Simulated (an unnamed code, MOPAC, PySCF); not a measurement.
Pair of molecules: HF (SMILES F) (first 2 atoms) with C3H6O (SMILES CC(C)=O); geometry from B3LYP-D3(BJ)/def2-TZVP, rigid monomers moved along the line of their centres of mass till H2···O6 is 2.91 Å.
(charge 0, multiplicity 1):
```xyz
12

F      0.548    -0.266     0.370
H     -0.028    -0.299     1.130
C      1.070     0.063     4.838
C     -0.414    -0.180     4.865
C     -1.078    -0.251     6.212
O     -1.068    -0.312     3.845
H      1.262     1.093     5.154
H      1.577    -0.586     5.554
H      1.472    -0.083     3.838
H     -2.159    -0.268     6.103
H     -0.750    -1.161     6.723
H     -0.772     0.590     6.837
```

Interaction energies are E(AB) − E(A) − E(B) at the monomers' geometry in the complex; basis-set methods are counterpoise corrected. Rows marked so take none.

Cores are frozen in the correlated methods. Rows in 6-31G* carry no dispersion term and start afresh at each structure (6-31G* with six Cartesian d functions). The state that PM3 reach isn't checked.

The values were computed with the unnamed code (Gaussian orbitals); MOPAC for PM3 (differences of heats of formation); PySCF for 6-31G* rows, the dispersion terms.

| level | interaction energy (kJ/mol) |
|---|---|
| PM3 | -6.9 |
| HF/6-31G* (no counterpoise) | -18.2 |
| PBE-D3(BJ)/def2-TZVPPD | -17.0 |
| BP86/6-31G* (no counterpoise) | -16.1 |
| B3LYP/def2-TZVPPD | (withheld) |
| PBE0-D4/def2-TZVPPD | -16.6 |
| wB97M-V/def2-TZVPPD | -16.3 |
| MP2/aug-cc-pVDZ | -15.5 |
| CCSD(T)/aug-cc-pVDZ | -15.6 |

Question: Some entries are withheld; supply them.

Answer: 
- B3LYP/def2-TZVPPD, interaction energy (kJ/mol): -14.9

The unnamed code is a first-principles code.
